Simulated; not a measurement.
Values are calculated unless marked as measured or tabulated.
Species: Am91+. Configuration: [He] 2s2 (the NIST ground configuration). Code: a radial shooting solver on a logarithmic mesh with Libxc functionals. Model: non-relativistic Kohn-Sham, TPSS, spin-polarised, spherical densities, point nucleus; meta-GGA in the generalised Kohn-Sham scheme; relativity is left out, which matters for an element this heavy.

Normalised radial functions P(r) = r R(r), r in bohr:

```
   r/bohr * 1s (the largest magnitude, 7.15, reaches the edge; | marks zero)
0.0007065 |        *
0.0007777 |         *
0.0008561 |          *
0.0009424 |           *
 0.001029 |            *
 0.001133 |             *
 0.001247 |               *
 0.001373 |                *
 0.001511 |                  *
 0.001663 |                   *
 0.001831 |                     *
 0.002015 |                       *
 0.002218 |                        *
 0.002442 |                          *
 0.002688 |                             *
 0.002958 |                               *
  0.00323 |                                 *
 0.003556 |                                   *
 0.003914 |                                     *
 0.004309 |                                        *
 0.004743 |                                          *
 0.005221 |                                            *
 0.005747 |                                              *
 0.006326 |                                                *
 0.006963 |                                                  *
 0.007665 |                                                    *
 0.008437 |                                                     *
 0.009287 |                                                      *
  0.01022 |                                                      *
  0.01116 |                                                      *
  0.01229 |                                                     *
  0.01353 |                                                    *
  0.01489 |                                                  *
  0.01639 |                                                *
  0.01804 |                                             *
  0.01986 |                                          *
  0.02186 |                                      *
  0.02406 |                                  *
  0.02649 |                              *
  0.02916 |                         *
  0.03209 |                     *
  0.03533 |                 *
  0.03858 |             *
  0.04246 |          *
  0.04674 |       *
  0.05145 |     *
  0.05664 |   *
  0.06234 | *
  0.06862 |*
  0.07554 |*
  0.08315 *
  0.09153 *
   0.1007 *
   0.1109 *
   0.1211 *
   0.1333 *
   0.1467 *
   0.1615 *
   0.1778 *
   0.1957 *
   0.2154 *
```

1s: eigenvalue -119584 eV, 0 radial nodes, <r> = 0.0159 bohr, 90 % of the charge inside 0.0282 bohr.

Time and hardware: the run behind this took 0.06 s of wall time on one thread (processor not recorded).
